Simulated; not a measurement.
H4AlGeN, SMILES `[NH2][Ge][AlH2]` (charge 0, multiplicity 3).

Cartesian coordinates (Å):
```xyz
7

N     -1.7711     0.2142    -0.1025
Ge    -0.4318    -0.7462     0.7397
Al     1.8315    -0.1231     0.0019
H     -2.3004     0.8680     0.4579
H     -2.3931    -0.2919    -0.7180
H      2.0645     1.0084    -1.0861
H      3.0003    -0.9295     0.7072
```
Charge 0, spin multiplicity 3.

### Question
Give the CASSCF energy and the corrected energy for frozen-core SC-NEVPT2@CASSCF(2e,2o)/cc-pVTZ // PBE0-D3(BJ)/def2-TZVP.

### Answer

```yaml
CASSCF energy: -2374.0988 Ha
corrected_energy: -2374.5554 Ha
```
